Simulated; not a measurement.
The californium ion Cf2+, 96 electrons, occupied as [Rn] 5f10 (the NIST ground configuration).

Calculated with a radial shooting solver on a logarithmic mesh with Libxc functionals: Dirac Kohn-Sham, B86b exchange with PBE correlation, spin-unpolarised, spherical densities, point nucleus; open shells fill j = l - 1/2 first.

Energy parts (hartree):
total: -33110.5614
kinetic: 42299.0028
electron-nucleus: -87051.3794
Hartree: 12183.3740
exchange-correlation: -541.5588

Orbitals (lengths in bohr, moments of r in powers of bohr):
| orbital | occ. | eigenvalue (hartree) | <r^4> | <r^2> | <r> | small-component weight |
|---|---|---|---|---|---|---|
| 1s1/2 | 2 | -4978.697 | 1.380e-07 | 0.0002170 | 0.01237 | 1.49e-01 |
| 2s1/2 | 2 | -953.1515 | 0.00001811 | 0.003165 | 0.05106 | 3.55e-02 |
| 2p1/2 | 2 | -920.4232 | 0.00001017 | 0.002150 | 0.04098 | 3.56e-02 |
| 2p3/2 | 4 | -726.6021 | 0.00002157 | 0.003309 | 0.05209 | 2.92e-02 |
| 3s1/2 | 2 | -245.6946 | 0.0006437 | 0.02055 | 0.1334 | 1.23e-02 |
| 3p1/2 | 2 | -230.9131 | 0.0005404 | 0.01835 | 0.1249 | 1.22e-02 |
| 3p3/2 | 4 | -185.5065 | 0.0009325 | 0.02440 | 0.1448 | 1.03e-02 |
| 3d3/2 | 4 | -162.8970 | 0.0005802 | 0.01816 | 0.1244 | 1.02e-02 |
| 3d5/2 | 6 | -154.0553 | 0.0006750 | 0.01974 | 0.1301 | 9.79e-03 |
| 4s1/2 | 2 | -65.19355 | 0.01266 | 0.09404 | 0.2883 | 4.56e-03 |
| 4p1/2 | 2 | -58.42886 | 0.01270 | 0.09313 | 0.2858 | 4.45e-03 |
| 4p3/2 | 4 | -46.21804 | 0.02064 | 0.1192 | 0.3239 | 3.73e-03 |
| 4d3/2 | 4 | -35.70486 | 0.02086 | 0.1167 | 0.3182 | 3.52e-03 |
| 4d5/2 | 6 | -33.51740 | 0.02374 | 0.1247 | 0.3293 | 3.35e-03 |
| 4f5/2 | 6 | -19.66853 | 0.02275 | 0.1142 | 0.3132 | 3.01e-03 |
| 4f7/2 | 8 | -19.06912 | 0.02419 | 0.1179 | 0.3185 | 2.94e-03 |
| 5s1/2 | 2 | -15.21936 | 0.2113 | 0.3888 | 0.5896 | 1.56e-03 |
| 5p1/2 | 2 | -12.47701 | 0.2470 | 0.4168 | 0.6090 | 1.45e-03 |
| 5p3/2 | 4 | -9.37848 | 0.4068 | 0.5343 | 0.6898 | 1.18e-03 |
| 5d3/2 | 4 | -5.40942 | 0.6432 | 0.6537 | 0.7585 | 9.71e-04 |
| 5d5/2 | 6 | -4.95017 | 0.7459 | 0.7029 | 0.7865 | 9.12e-04 |
| 5f5/2 | 6 | -0.69362 | 6.435 | 1.687 | 1.167 | 4.59e-04 |
| 5f7/2 | 4 | -0.63416 | 7.782 | 1.829 | 1.211 | 4.34e-04 |
| 6s1/2 | 2 | -2.57861 | 5.246 | 1.905 | 1.305 | 3.73e-04 |
| 6p1/2 | 2 | -1.77683 | 8.590 | 2.394 | 1.458 | 2.95e-04 |
| 6p3/2 | 4 | -1.30026 | 17.04 | 3.352 | 1.724 | 2.08e-04 |

The highest occupied level is 5f7/2 at -17.257 eV. The density falls to 0.001 e/bohr^3 at r = 3.60 bohr. Summed over all electrons, <r^2> = 54.11 bohr^2, which gives a Langevin (diamagnetic) susceptibility term of -42.9 x 10^-6 cm^3/mol.

Run time: the run behind this took 0.3 s of wall time on one thread (processor not recorded).
